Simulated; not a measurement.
One start relaxed at several levels (unnamed code in def2-TZVP with def2 ECPs; no orbitals frozen; r2SCANh unrestricted, CAM-B3LYP unrestricted, MP2 restricted, CCSD(T) restricted): IrH3, multiplicity 1.

```xyz
4

Ir     0.0188    -0.0333     0.0369
H      1.7151    -0.0185    -0.0360
H     -0.8763     1.5045    -0.0148
H     -0.8577    -1.4527     0.0138
```
Charge 0, spin multiplicity 1.

MP2 started from a stationary point reached with r2SCANh/def2-TZVP with def2 ECPs; CCSD(T) started from a stationary point reached with r2SCANh/def2-TZVP with def2 ECPs. Bonds are judged by distance (1.2 times the sum of covalent radii, 1.32 for bridging hydrogen, 1.5 where pieces are held stiffly; atoms across a flat four-ring of two O, N, S or halogen bridges, and doubly bridged s-block atoms, are not joined).

| level | first stationary point | lowering from it (kcal/mol) | final structure | point group | Ir–H bonds (Å) | lowest mode (cm⁻¹) | rough cost (core-s, shared machine) |
|---|---|---|---|---|---|---|---|
| r2SCANh | minimum | 0.0 | same bonds, pyramidal, angles summing to 271° | C3v | 1.530 | 750 | 50 |
| CAM-B3LYP | minimum | 0.0 | same bonds, pyramidal, angles summing to 271° | C3v | 1.538 | 741 | 40 |
| MP2 | minimum | 0.0 | same bonds, pyramidal, angles summing to 256° | C3v | 1.517 | 713 | 10 (from a pre-relaxed start) |
| CCSD(T) | minimum | 0.0 | same bonds, pyramidal, angles summing to 269° | C3v | 1.536 | 732 | 90 (from a pre-relaxed start) |

No other multiplicity that converged ends lower. Spin–orbit coupling is left out, which matters for heavy atoms.
r2SCANh, CAM-B3LYP: At the end point <S²> = 0.00.
CCSD(T): Frozen orbitals beyond the core potentials: 0.
